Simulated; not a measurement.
Total energies of C22H28, a nanocrystal cut from cubic diamond from the program at PBE0-D4/def2-TZVP, gas phase (1 Eh = 27.2114 eV = 2625.5 kJ/mol). The reference geometry is relaxed at PBE-D4/def2-SVP.

Cartesian coordinates in Å:
```
C 0.9479 -2.0339 -1.5368
C -0.5570 -2.6284 0.4217
C 0.3247 -0.1530 -3.0769
C 2.2638 0.1007 -1.5040
C 0.7577 -0.4737 0.4385
C 2.0916 1.6686 0.4875
C 0.1370 1.4038 -1.0934
C 0.6057 1.0818 2.4207
C -1.1773 -0.7285 -1.1260
C -2.6711 -1.3364 0.8212
C -1.3471 0.8175 0.8377
C -0.7271 -1.0806 2.3875
C -0.0180 2.9679 0.8872
C 1.4968 -0.8859 -2.4001
C -0.0019 -1.4930 -0.4548
C -1.5004 -2.0698 1.4999
C -0.6160 0.4104 -2.0015
C 1.3389 0.6823 -0.4215
C -0.1751 0.0842 1.5486
C 1.1540 2.2364 1.5658
C -0.7887 1.9829 -0.0042
C -2.1255 -0.1859 -0.0374
H 0.4048 -2.7689 -2.1713
H 1.7840 -2.5850 -1.0518
H 0.2881 -3.1757 0.8952
H -1.0945 -3.3614 -0.2199
H -0.2307 -0.8495 -3.7419
H 0.7063 0.6706 -3.7187
H 3.1250 -0.4095 -1.0183
H 2.6851 0.9299 -2.1145
H 1.6078 -1.0052 0.9305
H 2.9538 1.1490 0.9614
H 2.5135 2.4921 -0.1303
H 0.5330 2.2388 -1.7166
H 1.4394 0.5511 2.9318
H -0.0614 1.4753 3.2194
H -1.7367 -1.4434 -1.7730
H -3.2510 -2.0426 0.1881
H -3.3720 -0.9405 1.5879
H -2.0298 1.2264 1.6182
H 0.1146 -1.5983 2.8988
H -1.3893 -0.6792 3.1865
H 0.3608 3.8170 0.2779
H -0.6971 3.3990 1.6544
H 2.1806 -1.2955 -3.1742
H -1.8901 -2.9035 2.1226
H -1.4659 0.9417 -2.4855
H 1.7150 2.9451 2.2121
H -1.6378 2.5066 -0.4978
H -2.9681 0.3483 -0.5308
```

```json
{"state": "charge 0 singlet", "geometry": "reference", "energy (Eh)": "-854.64337"}
{"state": "charge 1 doublet", "geometry": "reference", "energy (Eh)": "-854.33306"}
{"state": "charge -1 doublet", "geometry": "reference", "energy (Eh)": "-854.58429"}
{"state": "free C atom (triplet)", "geometry": "–", "energy (Eh)": "-37.80537"}
{"state": "free H atom (doublet)", "geometry": "–", "energy (Eh)": "-0.50104"}
```

Single mean-field runs in def2-TZVP are fitted with def2-universal-jkfit.

**Question.** Work out the vertical ionisation energy to the doublet.

**Answer.** E(charge 1 doublet) − E(charge 0 singlet) = -854.33306 − (-854.64337) = 0.31031 Eh = 8.44 eV. For comparison, −ε of the highest occupied level is 7.05 eV at this level, 1.39 eV less.

**Question.** Work out the vertical electron affinity, to the doublet.

**Answer.** E(charge 0 singlet) − E(charge -1 doublet) = -854.64337 − (-854.58429) = -0.05908 Eh = -1.61 eV; negative, so the extra electron isn't bound. The basis lacks diffuse functions, which makes affinities too small.

**Question.** Give the fundamental gap IE − EA, the Mulliken electronegativity (IE + EA)/2 and the hardness (IE − EA)/2.

**Answer.** From the values in Eh: IE − EA = 0.31031 − (-0.05908) = 0.36939 Eh = 10.05 eV; (IE + EA)/2 = 3.42 eV; (IE − EA)/2 = 5.03 eV. The HOMO–LUMO gap of the same run is 7.72 eV, 2.33 eV smaller than the fundamental gap.

**Question.** What is the binding energy per atom against free atoms?

**Answer.** Atoms: 22 × (-37.80537) + 28 × (-0.50104) = -845.74726 Eh. Binding: -845.74726 − (-854.64337) = 8.89611 Eh = 242.08 eV, or 4.84 eV for each of 50 atoms (no zero-point energy, no counterpoise term).

At PBE0-D4/def2-TZVP the highest occupied level of the charge -1 doublet lies above zero (up to 2.70 eV). By energy differences it is unbound by 1.61 eV (vertical, to the charge 0 singlet, at PBE0-D4/def2-TZVP) and held by the finite basis.

Cost: 3 timed runs behind this (PBE0-D4/def2-TZVP single point; inputs of 50 atoms) took 9.5 to 28 s of wall time each, on one NVIDIA H100 GPU, with 2 threads of AMD EPYC 7R13. Launch command: `dft run in.yaml --threads 2 --pin off --events-out ev --progress --plain --max-ram 32768MiB --backend cuda --devices 0, --max-vram 18GiB`. The hosts and some GPUs were shared with other jobs. The program was a development build.
